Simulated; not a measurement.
The gadolinium ion Gd+, configuration [Xe] 4f7 5d1 6s1 (the NIST ground configuration). Method: non-relativistic Kohn-Sham, BLYP, spin-unpolarised, spherical densities, point nucleus; relativity is left out, which matters for an element this heavy; computed with a radial shooting solver on a logarithmic mesh with Libxc functionals.

Unscreened Slater integrals over Kohn-Sham orbitals (cm^-1).

integral    value
F0(6s,6s)   51145
F0(6s,5d)   59240
G2(6s,5d)   16296
F0(6s,4f)   66884
G3(6s,4f)  2127.1
F0(6s,5p)   63616
G1(6s,5p)  4514.1
F0(5d,5d)   80042
F2(5d,5d)   40519
F4(5d,5d)   26336
F0(5d,4f)  104660
F2(5d,4f)   24119
F4(5d,4f)   11486
G1(5d,4f)   11055
G3(5d,4f)  8851.0
G5(5d,4f)  6713.1
F0(5d,5p)   94987
F2(5d,5p)   44364
G1(5d,5p)   51804
G3(5d,5p)   31660
F0(4f,4f)  247820
F2(4f,4f)  117100
F4(4f,4f)   73339
F6(4f,4f)   52725
F0(4f,5p)  149950
F2(4f,5p)   49689
G2(4f,5p)   24548
G4(4f,5p)   19158
F0(5p,5p)  123710
F2(5p,5p)   66553

Derived for the open shells (J is the average intra-shell exchange parameter used in DFT+U). 4f: F4/F2 = 0.626, F6/F2 = 0.450, J = (286 F2 + 195 F4 + 250 F6)/6435 = 9475 cm^-1. 5d: Racah B = F2/49 - 5 F4/441 = 528.3 cm^-1, C = 35 F4/441 = 2090 cm^-1, C/B = 3.96, F4/F2 = 0.650, J = (F2 + F4)/14 = 4775 cm^-1.

The run behind this took 0.14 s (wall time) on one thread (processor not recorded).
